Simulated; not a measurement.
CH5FInNO, SMILES `C[O][In]([NH2])[F]`. Total charge 0; spin multiplicity 1. In takes the def2 core potential.

```xyz
10

C     1.8182    1.0587   -0.1588
O     0.7556    0.3877   -0.7990
In   -0.6899   -0.4591    0.2209
N    -2.2621   -1.5276   -0.4024
F    -0.3268   -0.3843    2.1418
H     1.9560    0.7627    0.8873
H     1.6614    2.1440   -0.1836
H     2.7460    0.8389   -0.6980
H    -2.6519   -1.2356   -1.2883
H    -3.0065   -1.5853    0.2799
```

Q: List the harmonic frequencies (cm⁻¹, unscaled) at PBE0-D4/def2-TZVP. (Best estimate.)

A: the program gave: 47, 79, 81, 119, 146, 241, 248, 485, 550, 577, 643, 835, 1107, 1172, 1197, 1477, 1491, 1500, 1555, 3002, 3065, 3078, 3555, 3657.

Q: Is this a minimum?

A: Yes, all 24 modes are real.

Q: Give the ideal-gas thermochemistry at 298.15 K and 1 bar (rigid rotor, harmonic oscillator; point group C1, symmetry number 1).

A: Zero-point energy 178.9 kJ/mol; H(298) − E = 203.5 kJ/mol; entropy 391.2 J/(mol·K), of which translation 173.7, rotation 114.4, vibration 103.1; G(298) − E = 86.9 kJ/mol. Modes under 100 cm⁻¹ are hindered rotations or soft bends, so the harmonic entropy is rough.

Q: And at 400, 500, 600, 800 and 1000 K?

A: 
```csv
T (K),H − E (kJ/mol),S (J/mol/K),G − E (kJ/mol)
400,215.9,426.9,45.2
500,229.5,457.2,0.9
600,244.3,484.0,-46.2
800,276.5,530.3,-147.7
1000,311.6,569.4,-257.8
```

Wall-clock times of runs on this molecule (10 atoms): PBE0-D4/def2-TZVP relaxation, 32 s; PBE0-D4/def2-TZVP vibrational analysis, 1.7 min. They ran on one NVIDIA H100 GPU, with 2 threads of AMD EPYC 7R13. The hosts and some GPUs were shared with other jobs. The program was a development build.
